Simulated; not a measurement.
Relative stability

The two ends of one reaction step of CH₆AlClN₂, singlet (PBE0-D4/def2-TZVP).

A:

```
11
angstrom
Al -0.0889 -0.1697 1.0846
N 1.7089 -0.8955 0.6601
N -0.4996 0.3125 -0.4557
C -1.4815 0.9147 -1.2881
H 1.6263 -0.6657 -0.3361
Cl -0.3372 -0.4599 3.1616
H 1.8471 -1.8935 0.7761
H 2.5095 -0.4194 1.0612
H -2.4049 1.2275 -0.7787
H -1.0873 1.8134 -1.7877
H -1.7926 0.2354 -2.0971
```

B:

Al1  (0.424, -0.267, 0.852)
N2  (1.957, -1.085, 1.125)
N3  (-0.185, 0.135, -0.749)
C4  (-1.422, 0.803, -1.097)
H5  (0.356, -0.107, -1.565)
Cl6  (-0.737, 0.257, 2.522)
H7  (2.600, -1.386, 0.413)
H8  (2.308, -1.316, 2.039)
H9  (-1.979, 1.047, -0.190)
H10  (-1.250, 1.744, -1.633)
H11  (-2.072, 0.177, -1.718)
(Å)

Computed with an electronic-structure code (basis: def2-TZVPP); correlated methods freeze the cores. B3LYP uses VWN-RPA correlation.

Which structure is lower at CCSD(T), and by how much? (To be estimated.)

Computed: B, by 225.1 kJ/mol (electronic energy, against the other). By their contacts, A is CH₆AlClN₂ ([CH3][N][Al]([NH3])[Cl]) and B is CH₆AlClN₂ ([CH3][NH][Al]([NH2])[Cl]).

All methods give the same order:

```csv
method,E(B) − E(A) (kJ/mol)
SPW92,-199.7
PBE-D4,-202.2
BLYP-D4,-207.2
r2SCAN-D4,-219.2
B97M-V,-223.0
PBE0-D4,-222.9
B3LYP-D4,-224.0
r2SCAN0-D4,-232.8
BHLYP-D4,-245.5
CAM-B3LYP-D4,-235.7
wB97X-V,-237.5
wB97M-V,-231.0
B2PLYP,-221.5
PBE-QIDH,-229.7
RPA on PBE,-220.0
HF,-269.1
MP2,-221.2
CCSD,-235.7
CCSD(T),-225.1
```

T1 diagnostic: at most 0.015.

Labels in which every atom is bracketed show which atoms are joined, not bond orders.

For scale, one of the runs: CCSD(T)/def2-TZVPP, 261 basis functions, launched by `dft run in.yaml --threads 8 --pin off --events-out ev --progress --plain --max-ram 19148MiB`. The run took 30 s on 8 CPU threads of an Intel Xeon 6975P-C (shared host), with 6.7 GiB of host memory at its peak.
